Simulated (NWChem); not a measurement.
# AlH$_{3}$OCl$_{2}$; SMILES of its parts O.[Cl][AlH][Cl]

```xyz
7

Al    -0.1721    -0.6863     0.0000
H     -0.2656    -2.2539     0.0000
Cl     0.3916     0.3100     1.8074
Cl     0.3916     0.3100    -1.8074
O     -2.0176     0.0445     0.0000
H     -2.1165     0.6128     0.7817
H     -2.1165     0.6128    -0.7817
```
Atoms are numbered in this order, from 1.

Level: PBE0/def2-SVP (NWChem), optimised geometry, unscaled harmonic frequencies. 

Q: List the harmonic frequencies with IR intensities, and the thermochemistry.

A: 
```tsv
frequency (cm⁻¹)	IR intensity (km/mol)
126	0.0
141	8.5
196	55.7
258	43.6
435	17.3
454	61.8
521	69.4
549	80.2
611	454.5
614	38.0
731	260.6
1597	105.3
2011	168.4
3756	73.8
3847	201.4
```

The zero-point energy comes out as 22.6 kcal/mol, the thermal correction to the enthalpy at 298.15 K (with zero-point energy) is 27.4 kcal/mol and the heat capacity Cv is 21.3 cal/(mol K). The entropy at 298.15 K and 1 atm (symmetry number 1) comes out as 81.2 cal/(mol K). The dipole moment comes out as 4.37 D.

Rigid rotor and harmonic oscillator.
